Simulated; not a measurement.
Reactions of CH₆B₃F, SMILES `BCB(B)F`.

Calculated with an electronic-structure code (gas phase, PBE0-D4/def2-TZVP geometries, no zero-point term in ΔE). CCSD(T)/CBS adds triple-zeta CCSD(T) − MP2 to the extrapolated MP2 energy (def2 sets, frozen cores). This one scheme is used for every species. Double bonds are as drawn, so ΔE can hold a change between cis and trans. Functionals use def2-TZVPP. Each species was taken in one conformer, which may not be the lowest.

| reaction | PBE-D4 (kJ/mol) | CCSD/CBS(def2) (kJ/mol) | HF/CBS(def2) (kJ/mol) | ωB97X-V (kJ/mol) | CCSD(T)/CBS(def2) (kJ/mol) |
| --- | --- | --- | --- | --- | --- |
| `BCB(B)F` + `C#C/C=C/C` → `BB(F)/C=C/C` + `BCC#C` | 25 | 13 | 3 | 13 | 16 |
| `BCB(B)F` + `OCF` → `BOCF` + `BCBF` | -152 | -160 | -169 | -159 | -161 |
| `BCB(B)F` + H₂S → `BS` + `BB(C)F` | -89 | -82 | -81 | -84 | -83 |
| `BCB(B)F` + `C=CN[SiH3]` → `BN([SiH3])C=C` + `BB(C)F` | -116 | -120 | -111 | -117 | -122 |
| `BCB(B)F` + `C[SiH2]Cl` → `B[SiH](C)Cl` + `BCBF` | -1 | 1 | 5 | 2 | 0 |
| `BCB(B)F` + `CC(N)=O` → `BNC(C)=O` + `BB(C)F` | -96 | -103 | -107 | -101 | -103 |
| `BCB(B)F` + `SBS` → `BSBS` + `BB(C)F` | -63 | -62 | -61 | -61 | -64 |
| `BCB(B)F` + `C=CCN` → `BNCC=C` + `BCBF` | -188 | -187 | -184 | -186 | -190 |
| `BCB(B)F` + `OC(O)O` → `BOC(O)O` + `BB(C)F` | -120 | -122 | -131 | -124 | -122 |
| `BCB(B)F` + `N[SiH2]CO` → `BN[SiH2]CO` + `BCBF` | -154 | -159 | -165 | -157 | -160 |

Largest T1 diagnostic: 0.015, for `BSBS`.

Wall-clock times of runs on species here: PBE0-D4/def2-TZVP vibrational analysis (20 runs), 2.9 s to 3.6 min each. They ran on 2 to 4 threads of various AMD EPYC, Arm Neoverse and Intel Xeon processors (where recorded), plus one NVIDIA H100 GPU for 2 of the runs. Some shared hosts and GPUs; development build.
